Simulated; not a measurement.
Total energies of `[NH2][Ga]1[CH2][Se]1`.

```xyz
8

N     0.5733   -1.4971    1.2062
Ga    0.2428   -0.1645    0.0550
C    -0.7538    1.2627   -0.7586
Se    1.1527    1.2091   -1.5359
H     1.3957   -2.0681    1.1063
H    -0.1750   -1.9850    1.6691
H    -1.4981    1.0557   -1.5200
H    -0.9376    2.1874   -0.2221
```

The species carries charge 0 and has multiplicity 1. Correlated methods include outer-core shells of Ga, Se, which these sets cover unevenly. Scalar relativity is left out up to krypton. The structure was optimised at the PBE0-D4/def2-TZVP level. It is one conformer, not always the lowest. Basis def2-TZVPP.

RPA on PBE orbitals: Hartree–Fock energy of these orbitals -4417.71950 Eh, correlation -1.35393 Eh (frozen core).

```json
{"functional": "LDA (SPW92)", "energy without D4 (Eh)": "-4414.46384", "D4 term (kJ/mol)": "–"}
{"functional": "PBE", "energy without D4 (Eh)": "-4420.95880", "D4 term (kJ/mol)": "-17.9"}
{"functional": "revPBE", "energy without D4 (Eh)": "-4421.36217", "D4 term (kJ/mol)": "-47.0"}
{"functional": "BLYP", "energy without D4 (Eh)": "-4421.79493", "D4 term (kJ/mol)": "-38.5"}
{"functional": "r2SCAN", "energy without D4 (Eh)": "-4421.65399", "D4 term (kJ/mol)": "-4.0"}
{"functional": "B97M-V", "energy without D4 (Eh)": "-4420.91000", "D4 term (kJ/mol)": "–"}
{"functional": "PBE0", "energy without D4 (Eh)": "-4421.08081", "D4 term (kJ/mol)": "-15.2"}
{"functional": "B3LYP", "energy without D4 (Eh)": "-4421.81410", "D4 term (kJ/mol)": "-29.4"}
{"functional": "r2SCANh", "energy without D4 (Eh)": "-4421.63463", "D4 term (kJ/mol)": "-4.4"}
{"functional": "r2SCAN0", "energy without D4 (Eh)": "-4421.60737", "D4 term (kJ/mol)": "-5.0"}
{"functional": "HSE06 (plane-wave form)", "energy without D4 (Eh)": "-4421.07843", "D4 term (kJ/mol)": "-14.4"}
{"functional": "BHLYP", "energy without D4 (Eh)": "-4421.62623", "D4 term (kJ/mol)": "-26.3"}
{"functional": "CAM-B3LYP", "energy without D4 (Eh)": "-4421.91881", "D4 term (kJ/mol)": "-15.8"}
{"functional": "LC-ωPBE", "energy without D4 (Eh)": "-4421.08557", "D4 term (kJ/mol)": "–"}
{"functional": "ωB97X-V", "energy without D4 (Eh)": "-4421.29854", "D4 term (kJ/mol)": "–"}
{"functional": "ωB97M-V", "energy without D4 (Eh)": "-4421.44760", "D4 term (kJ/mol)": "–"}
{"functional": "B2PLYP", "energy without D4 (Eh)": "-4420.90669", "D4 term (kJ/mol)": "–"}
{"functional": "PBE-QIDH", "energy without D4 (Eh)": "-4420.41446", "D4 term (kJ/mol)": "–"}
```

B3LYP takes the VWN-RPA correlation (the form of Gaussian; ORCA's B3LYP/G). HSE06 is the plane-wave form, built on full-range PBE exchange. The double hybrids freeze the cores in their second-order part.

LC-ωPBE has ω = 0.4 bohr⁻¹.

Wall times of runs on this molecule (8 atoms): LC-wPBE/def2-TZVPP single point, 2.4 s; PBE0-D4/def2-TZVPP single point, 3 s; wB97X-V/def2-TZVPP single point, 7 s; wB97M-V/def2-TZVPP single point, 10 s; PBE0-D4/def2-TZVP relaxation, 32 s; PBE0-D4/def2-TZVP vibrational analysis, 2 min. They ran on 4 threads of Arm Neoverse V2. The hosts were shared with other jobs. The program was a development build.
